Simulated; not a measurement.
An input meant for [Cu(H2O)2]+ (CuO2H4⁺) (charge 1, singlet).

```yaml
crystal:
  periodic: [false, false, false]
  atoms:
    - {symbol: Cu, position_ang: [-0.002425, 0.001084, 0.000018]}
    - {symbol: O, position_ang: [0.062321, 0.119712, 1.901573]}
    - {symbol: H, position_ang: [-0.533734, 0.663489, 2.427340]}
    - {symbol: H, position_ang: [0.850528, -0.057904, 2.425597]}
    - {symbol: O, position_ang: [-0.071922, -0.115365, -1.901502]}
    - {symbol: H, position_ang: [-0.880215, -0.023836, -2.416992]}
    - {symbol: H, position_ang: [0.575437, -0.587179, -2.436045]}
basis:
  gaussian: {orbitals: def2-SVPD}
total_charge: 4
magnetization: {spin_polarized: true, initial_magnetization: 1}
hamiltonian: {xc: {name: PBE0}, dispersion: d3bj}
```

```sh
$ dft run in.yaml --threads 4 --pin off --events-out ev --progress --plain --max-ram 3916MiB
```

Shortened log:

```
Functional definition: PBE0
1079 factors; their error is unknown
mean field evaluation 1: about -48649.4367 eV, gradient 1.1e2 eV
mean field evaluation 2: about -47675.5807 eV, gradient 3.0e2 eV
mean field evaluation 4: about -48674.3617 eV, gradient 7.1e1 eV
mean field evaluation 8: about -48703.6426 eV, gradient 1.6e0 eV
mean field evaluation 16: about -48703.8474 eV, gradient 2.6e-2 eV
mean field evaluation 32: about -48703.8475 eV, gradient 8.3e-5 eV
mean field evaluation 64: about -48660.5961 eV, gradient 7.1e1 eV
mean field evaluation 96: about -48703.8475 eV, gradient 3.3e-3 eV
mean field evaluation 128: about -48703.8475 eV, gradient 1.9e-3 eV
mean field evaluation 160: about -48703.8475 eV, gradient 1.7e-3 eV
mean field evaluation 192: about -48703.8475 eV, gradient 4.0e-3 eV
mean field evaluation 224: about -48703.8475 eV, gradient 1.1e-2 eV
mean field evaluation 256: about -48703.8475 eV, gradient 6.6e-3 eV
mean field evaluation 288: about -48703.7944 eV, gradient 1.1e-4 eV
mean field -48703.84752352 eV, -1789.8333838356 hartree, gradient 4.7e-5 eV, S^2 1.752551; 14 other end points of the search recorded, 0 dependent functions left out
reference -48703.84757285 eV, -1789.8333856485 hartree; 23, 22 occupied and 89, 90 virtual orbitals, 1079 factors
Total energy: -48703.91701954 eV, -1789.8359377676 hartree
```

Problem. Something in this input is off. What?

Solution. The charge is far from what the species holds (4 typed, 1 meant). The calculation finished and met its thresholds. The result belongs to that input, not to the species as meant. The charge 4 doublet is spin-contaminated (final ⟨S²⟩ up to 1.75, 0.75 for a pure state).

The calculation behind this (7 atoms in its input) took 20 s of wall time on 4 threads of Arm Neoverse V1. The host was shared with other jobs. The program was a development build.
